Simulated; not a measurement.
Species: C$_{3}$H$_{4}$S, SMILES `C#CSC` with one electron removed (charge 1, multiplicity 2), formula C₃H₄S.

Task: How many basis functions does the program with frozen-core CCSD(T)/cc-pVTZ // B3LYP-D3(BJ)/def2-TZVP use, how many core orbitals are frozen, and how many electrons are correlated?

Result: 180 basis functions and 8 frozen orbitals, which leaves 21 correlated electrons. Core time is of the order of minutes.
